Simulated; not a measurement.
The tennessine ion Ts111+, 6 electrons, occupied as [He] 2s2 2p2 (not the ground configuration).

All-electron calculation, scalar-relativistic Kohn-Sham, PBE, spin-polarised, spherical densities, point nucleus; open shells are filled with parallel spins first (spin-orbit coupling, left out, can overturn this in heavy ions). Program: a radial shooting solver on a logarithmic mesh with Libxc functionals.

Energy parts (Ry):
total: -52199.6377
kinetic: 92231.4864
electron-nucleus: -145445.2350
Hartree: 1406.5093
exchange-correlation: -392.3983

Orbitals (lengths in bohr, moments of r in powers of bohr; <r^-3> diverges for s and p1/2; r(90%) holds 90 % of the orbital's charge):
orbital  occ.  eigenvalue (Ry)  <r^-3>      <r^2>  r(90%)       <r>
1s up       1        -17429.46       -  0.0001154  0.0170  0.008800
1s down     1        -17425.17       -  0.0001153  0.0170  0.008797
2s up       1        -4502.138       -   0.001610  0.0580   0.03650
2s down     1        -4492.124       -   0.001613  0.0581   0.03652
2p up       2        -3525.432  155900   0.001767  0.0623   0.03790
2p down     0        -3515.174  155700   0.001772  0.0624   0.03794
3s up       0        -1827.777       -   0.009446   0.133   0.09060
3s down     0        -1824.204       -   0.009465   0.134   0.09069
3p up       0        -1544.213   51260    0.01126   0.147   0.09839
3p down     0        -1540.774   51190    0.01129   0.147   0.09853
3d up       0        -1433.413    4481   0.009040   0.135   0.08861
3d down     0        -1429.586    4450   0.009079   0.135   0.08881

The highest occupied level is 2p up at -47966 eV. The density falls to 0.001 e/bohr^3 at r = 0.19 bohr. Summed over all electrons, <r^2> = 0.006988 bohr^2, which gives a Langevin (diamagnetic) susceptibility term of -0.00553 x 10^-6 cm^3/mol.

The calculation behind this took 0.11 s of wall time on one thread (processor not recorded).
